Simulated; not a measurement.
```yaml
crystal:
  periodic: [false, false, false]
  atoms:
    - {symbol: Sn, position_ang: [0.873507, -2.548530, -0.082366]}
    - {symbol: Sn, position_ang: [-0.154809, 0.461912, -1.935171]}
    - {symbol: Sn, position_ang: [1.426583, 0.528554, 1.879136]}
    - {symbol: Sn, position_ang: [-1.900984, -0.933297, 0.678894]}
    - {symbol: O, position_ang: [-0.696776, -1.439351, -1.061079]}
    - {symbol: O, position_ang: [0.314822, 1.463466, 0.097360]}
    - {symbol: O, position_ang: [-2.157383, 0.851923, -0.954730]}
    - {symbol: O, position_ang: [2.301701, -0.879905, -0.801656]}
    - {symbol: O, position_ang: [-1.949444, 2.024726, -0.154677]}
    - {symbol: O, position_ang: [2.781277, -0.035434, 0.085951]}
    - {symbol: O, position_ang: [-1.055419, 1.660670, 0.804060]}
    - {symbol: O, position_ang: [0.216934, -1.154743, 1.444298]}
basis:
  gaussian: {orbitals: def2-TZVP, initial_orbitals: start.molden}
total_charge: 1
magnetization: {spin_polarized: true, initial_magnetization: 1}
hamiltonian: {xc: pbe0, dispersion: d4}
scf: {omitted_lower_state_checks: [starts]}
output: {orbitals: {seedname: orbitals}}
```

The file start.molden holds the orbitals of an earlier run on this structure, at another level or in another basis.

```sh
$ dft run in.yaml --threads 4 --pin off --events-out ev --progress --plain --max-ram 6963MiB
```

(1) Does this run fit into the memory that it is given?

Answers

(1) No. It has 448 basis functions, and the program plans for 9 GiB where 7 GiB are given.

Time and hardware: the PBE0-D4/def2-TZVP single point behind this (12 atoms in its input) lasted 3.5 s of wall time on 4 threads of AMD EPYC 9R45. The host was shared, and the program was a development build.
